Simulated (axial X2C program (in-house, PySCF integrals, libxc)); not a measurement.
Spin–orbit effects down a group: molecules with Fr, MP2

Calculated with an in-house relativistic program for diatomic molecules, spin-free (one-electron X2C) or two-component (2c: spin–orbit coupling with atomic mean-field Coulomb and Gaunt terms, which also bring small scalar terms), in Dyall basis sets with cores contracted in-house; open shells are unrestricted.

Basis sets: Fr dyall-cv3z, H dyall-v3z, Li dyall-cv3z, Na dyall-cv3z. Frozen shells (counts by l): FrH Fr 5s4p3d1f, H none, 10 electrons correlated; LiFr Fr 5s4p3d1f, Li 1s, 10 electrons correlated; NaFr Fr 5s4p3d1f, Na 1s, 18 electrons correlated. Where the outer core of a metal is frozen, bonds come out longer and ionisation energies lower. Frozen cores can differ along the series, which adds to the trend.

| molecule | spin-free state | Re (Å) | ωe (cm⁻¹) | De (eV) | 2c state | Re 2c (Å) | ωe 2c (cm⁻¹) | De 2c (eV) |
| --- | --- | --- | --- | --- | --- | --- | --- | --- |
| FrH | M_S = 0, Λ = 0 | 2.532 | 912.5 | 1.40 | Ω = 0 | 2.522 | 919.8 | 1.42 |
| LiFr | M_S = 0, Λ = 0 | 3.698 | 185.9 | 0.43 | Ω = 0 | 3.688 | 187.0 | 0.44 |
| NaFr | M_S = 0, Λ = 0 | 3.824 | 101.0 | 0.39 | Ω = 0 | 3.817 | 101.6 | 0.39 |

Each entry is the lowest single determinant of a limited PBE0 search at one distance. De goes to single-determinant-based atoms at the same level (for ions the charge split of lowest energy) and is withheld (n/a) where an atom does not fit its ground term or J level. Main or longest-lived isotopes.

Run times: 6 timed runs behind this (inputs of 2 atoms) needed 3.2 to 14 s of wall time each (median 5.3 s), on 1 to 2 threads of Arm Neoverse V1 or Arm Neoverse V2. The hosts were shared with other jobs.
